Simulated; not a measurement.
The thorium ion Th4+, configuration [Hg] 6p5 7s1 (not the ground configuration). Method: scalar-relativistic Kohn-Sham, XLYP, spin-polarised, spherical densities, finite nucleus; open shells are filled with parallel spins first (spin-orbit coupling, left out, can overturn this in heavy ions); Fermi nuclear charge, rms radius 5.7848 fm; computed with a radial shooting solver on a logarithmic mesh with Libxc functionals.

X-ray form factor f0, the Fourier transform of the density (f0(0) = 86):

| sin(theta)/lambda (1/angstrom) | f0 (electrons) |
|---|---|
| 0.05 | 85.037 |
| 0.1 | 82.440 |
| 0.15 | 78.858 |
| 0.2 | 74.896 |
| 0.25 | 70.920 |
| 0.3 | 67.104 |
| 0.4 | 60.190 |
| 0.5 | 54.256 |
| 0.6 | 49.125 |
| 0.8 | 40.742 |
| 1 | 34.359 |
| 1.25 | 28.211 |
| 1.5 | 23.379 |
| 2 | 17.052 |

Timing: the run behind this took 0.43 s on one thread (processor not recorded).
